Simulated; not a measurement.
Input:

Input:
```yaml
crystal:
  periodic: [false, false, false]
  atoms:
    - {symbol: B, position_ang: [0.75463725, 0.20854978, 0.04226581]}
    - {symbol: N, position_ang: [-0.50761348, -0.14028287, -0.02843047]}
    - {symbol: H, position_ang: [1.87925560, 0.51934666, 0.10525356]}
    - {symbol: H, position_ang: [-1.28046013, 0.52232676, 0.05508646]}
    - {symbol: H, position_ang: [-0.81868737, -1.10244223, -0.17265575]}
basis:
  gaussian:
    orbitals: def2-TZVP
hamiltonian:
  xc: {name: SVWN5}
total_charge: 1
relax: {f_tol: 0.003, max_steps: 100}
```

Problem. Predict the final energy.

Solution. -80.37775 Eh (SVWN5/def2-TZVP). The basis has 80 functions.

It need not be the lowest isomer of its formula.
